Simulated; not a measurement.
Ideal-gas functions of C$_{2}$H$_{3}$FOSi (`F[SiH]1C=CO1`) at 400 K and 1 bar, from a frequency run at PBE0-D4/def2-TZVP.

Molar mass 90.13 g/mol, point group C1 (symmetry number 1), electronic degeneracy 1, moments of inertia 52.945, 135.343, 161.935 u Å². Harmonic wavenumbers (cm⁻¹, unscaled): 188, 255, 434, 622, 681, 720, 743, 850, 887, 946, 975, 1051, 1132, 1293, 1561, 2285, 3186, 3301.

Use S(trans) = R[1.5 ln M + 2.5 ln T − 1.1517]; rotational temperatures θ = 24.2544 K / I; S(rot) = R[ln(√π/σ · √(T³/θAθBθC)) + 1.5]; for each mode x = 1.438777 ν̃/T, S = R[x/(eˣ − 1) − ln(1 − e⁻ˣ)] and H = RT x/(eˣ − 1); 1 cm⁻¹ = 0.0119627 kJ/mol; R = 8.31446 J/(mol·K).

Question: By hand: the entropy, in J/(mol·K).

Answer: Translation 171.1. Rotation: θ = 0.4581, 0.1792, 0.1498 K, giving 110.2. Vibration, mode by mode: 11.72, 9.32, 5.41, 3.16, 2.68, 2.40, 2.24, 1.65, 1.49, 1.26, 1.15, 0.93, 0.73, 0.45, 0.20, 0.02, 0.00, 0.00, in all 44.8. Electronic 0.0. Sum 326.1 J/(mol·K).

Question: By hand: H − E and G − E in kJ/mol, counted from the electronic energy.

Answer: Zero-point energy ½ × 21110 × 0.0119627 = 126.3; thermal vibration 11.2; translation, rotation and pV give 4 RT = 13.3. H − E = 150.8 kJ/mol, and G − E = 150.8 − 400 × 326.1/1000 = 20.4 kJ/mol.

Vibration gives 14 % of the entropy. The sum counts one conformer and one mirror image; others add a mixing term.

Wall times of runs on this molecule (8 atoms): PBE0-D4/def2-TZVP relaxation, 43 s; PBE0-D4/def2-TZVP vibrational analysis, 2.5 min. They ran on 2 threads of Arm Neoverse V1. The hosts were shared, so the times are rough. The program was a development build.
